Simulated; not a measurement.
Values are calculated unless marked as measured or tabulated.
All-electron atom: Ac5+ in [Hg] 6p4 (the NIST ground configuration).

Level of theory: Dirac Kohn-Sham, PBE, spin-unpolarised, spherical densities, finite nucleus; open shells fill j = l - 1/2 first; Fermi nuclear charge, rms radius 5.6697 fm (a radial shooting solver on a logarithmic mesh with Libxc functionals).

Energy parts (hartree):
total: -25768.4929
kinetic: 30997.1739
electron-nucleus: -65850.1474
Hartree: 9533.3084
exchange-correlation: -448.8278

Orbitals (lengths in bohr, moments of r in powers of bohr):
orbital  occ.  eigenvalue (hartree)   <1/r>
1s1/2       2             -3925.061   115.6
2s1/2       2             -725.3654   29.03
2p1/2       2             -699.3178   29.00
2p3/2       4             -579.9009   21.93
3s1/2       2             -182.1998   10.60
3p1/2       2             -170.2426   10.51
3p3/2       4             -142.9759   8.649
3d3/2       4             -123.5969   8.552
3d5/2       6             -117.9705   8.163
4s1/2       2             -46.60683   4.534
4p1/2       2             -41.25171   4.427
4p3/2       4             -34.26655   3.785
4d3/2       4             -25.61329   3.601
4d5/2       6             -24.31786   3.464
4f5/2       6             -12.97970   3.181
4f7/2       8             -12.65334   3.130
5s1/2       2             -11.38092   1.982
5p1/2       2              -9.36071   1.870
5p3/2       4              -7.79043   1.636
5d3/2       4              -4.83010   1.409
5d5/2       6              -4.60096   1.360
6s1/2       2              -3.15993  0.8544
6p1/2       2              -2.56137  0.7695
6p3/2       2              -2.26690  0.6872

The highest occupied level is 6p3/2 at -61.685 eV. The density falls to 0.001 e/bohr^3 at r = 3.36 bohr. The electron density at the nucleus is 4.846e+06 e/bohr^3.

The calculation behind this took 0.18 s of wall time on one thread (processor not recorded).
